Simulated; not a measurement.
Results of a calculation; reference values are marked as such.
Task: Excited configurations of Am2+: one electron is placed in a higher orbital outside [Rn] 5f6. The ground configuration is [Rn] 5f7. Code: a radial shooting solver on a logarithmic mesh with Libxc functionals. Model: scalar-relativistic Kohn-Sham, PBEsol, spin-polarised, spherical densities, finite nucleus; open shells are filled with parallel spins first (spin-orbit coupling, left out, can overturn this in heavy ions); Fermi nuclear charge, rms radius 5.9048 fm. Excitation = E - E(ground); binding = E(ion) - E, where the ion is the core of charge +3; n* = 3/sqrt(2 binding) in atomic units, and the quantum defect is n - n*.

| outer orbital | excitation (eV) | binding (eV) | n* | quantum defect | eigenvalue (eV) | <r> (bohr) |
|---|---|---|---|---|---|---|
| 6d | 4.823 | 19.213 | 2.525 | 3.475 | -15.125 | 2.576 |
| 6f | 16.135 | 7.901 | 3.937 | 2.063 | -6.377 | 5.839 |
| 7s | 4.016 | 20.020 | 2.473 | 4.527 | -17.008 | 3.268 |
| 7p | 9.614 | 14.422 | 2.914 | 4.086 | -12.232 | 4.169 |
| 7f | 18.770 | 5.266 | 4.822 | 2.178 | -4.384 | 10.02 |

Estimate the row for 7d.

Result: excitation (eV) 14.742; binding (eV) 9.294; n* 3.630; quantum defect 3.370; eigenvalue (eV) -7.842; <r> (bohr) 5.959. The Delta-SCF ionisation energy is 24.036 eV (NIST Atomic Spectra Database: 21.7 eV, semi-empirical). Self-interaction in the functional shifts the binding energies and quantum defects, so they are the method's values and not measured ones. Open shells are spherical and high-spin; term and fine-structure splittings are not resolved. Spin-orbit splitting is averaged out at the scalar-relativistic level.

Run times: 8 timed runs behind this took 0.35 to 0.41 s of wall time each (median 0.38 s), on one thread (processor not recorded).
